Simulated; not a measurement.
The geometry has C3v symmetry (within 0.05 Å) and had no frequency check at the DFT level, so a distortion to lower symmetry isn't ruled out.

B3LYP has the VWN-RPA correlation part, as in Gaussian. 

## adamantane-like cage (HSi)3(trifluoromethylSi)O6 (charge 0, multiplicity 1)

All values below come from B3LYP-D3(BJ)/def2-SVP.

```
Quantity              Result
-------------  -------------
HOMO                -9.30 eV
dipole moment         2.25 D
LUMO                 0.30 eV
HOMO–LUMO gap        9.60 eV
total energy   -1948.4430 Ha
```

Bond lengths (Å): Si1–O5 1.666, Si1–O6 1.666, Si1–O7 1.666, Si1–C14 1.907, Si2–O5 1.682, Si2–O9 1.676, Si2–O10 1.676, Si2–H11 1.463, Si3–O6 1.682, Si3–O8 1.676, Si3–O10 1.676, Si3–H12 1.463, Si4–O7 1.682, Si4–O8 1.676, Si4–O9 1.676, Si4–H13 1.463, C14–F15 1.345, C14–F16 1.345, C14–F17 1.345. Bond angles (°): O5–Si1–O6 106.6, O5–Si1–O7 106.6, O5–Si1–C14 112.2, O6–Si1–O7 106.6, O6–Si1–C14 112.2, O7–Si1–C14 112.2, O5–Si2–O9 105.1, O5–Si2–O10 105.1, O5–Si2–H11 113.3, O9–Si2–O10 105.4, O9–Si2–H11 113.6, O10–Si2–H11 113.6, O6–Si3–O8 105.1, O6–Si3–O10 105.1, O6–Si3–H12 113.3, O8–Si3–O10 105.4, O8–Si3–H12 113.6, O10–Si3–H12 113.6, O7–Si4–O8 105.1, O7–Si4–O9 105.1, O7–Si4–H13 113.3, O8–Si4–O9 105.4, O8–Si4–H13 113.6, O9–Si4–H13 113.6, Si1–O5–Si2 116.0, Si1–O6–Si3 116.0, Si1–O7–Si4 116.0, Si3–O8–Si4 117.7, Si2–O9–Si4 117.7, Si2–O10–Si3 117.7, Si1–C14–F15 111.1, Si1–C14–F16 111.1, Si1–C14–F17 111.1, F15–C14–F16 107.8, F15–C14–F17 107.8, F16–C14–F17 107.8.
Charge 0, spin multiplicity 1.
